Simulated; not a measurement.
Isomers of C₃H₇FSi, relaxed with PBE0-D4/def2-TZVP; electronic energies, one conformer each and not always the lowest. Functionals use def2-TZVPP; CBS adds triple-zeta CCSD(T) − MP2 to the MP2 limit of def2-TZVPP and def2-QZVPP.

Task: Order them by energy at frozen-core CCSD(T)/CBS, lowest first. (Estimate.)
A. `FC[SiH]1CC1`
B. `C/C=C(\F)[SiH3]`
C. `C[Si@H]1C[C@H]1F`
D. `FC/C=C/[SiH3]`
E. `C[C@@H]1C[Si@@H]1F`
F. `C/C([SiH3])=C\F`
G. `CC(C)[Si]F`
H. `C=C(C)[SiH2]F`

Result: H (0.0 kJ/mol), E (55.9 kJ/mol), G (69.4 kJ/mol), F (203.6 kJ/mol), B (211.2 kJ/mol), D (218.3 kJ/mol), C (238.0 kJ/mol), A (255.5 kJ/mol).

Task: How do B3LYP-D4, MP2/CBS(def2), B3LYP, r2SCAN-D4 place them (kJ/mol, against `C=C(C)[SiH2]F`)? (An estimate is asked.)

Result: Computed: 
| isomer | B3LYP-D4 | MP2/CBS(def2) | B3LYP | r2SCAN-D4 |
| --- | --- | --- | --- | --- |
| `C[C@@H]1C[Si@@H]1F` | 62.7 | 47.3 | 62.1 | 44.6 |
| `CC(C)[Si]F` | 69.4 | 74.8 | 72.1 | 77.2 |
| `C/C=C(\F)[SiH3]` | 198.7 | 222.6 | 195.9 | 197.7 |
| `FC[SiH]1CC1` | 252.2 | 257.4 | 249.6 | 236.3 |
| `C/C([SiH3])=C\F` | 192.9 | 212.3 | 192.4 | 190.7 |
| `C[Si@H]1C[C@H]1F` | 234.1 | 240.0 | 232.1 | 215.6 |
| `FC/C=C/[SiH3]` | 209.4 | 229.9 | 206.2 | 210.6 |

B3LYP here is the variant with VWN-RPA as its local correlation; programs differ in this.

Wall-clock times of runs on species here (12 atoms): PBE0-D4/def2-TZVPP single point (8 runs), 2.2 to 4.5 s each; PBE0-D4/def2-TZVP vibrational analysis (4 runs), 2.7 to 4.6 min each. They ran on 4 threads of Arm Neoverse V1 or Arm Neoverse V2 (where recorded). Some hosts were shared, so the times are rough. The program was a development build.
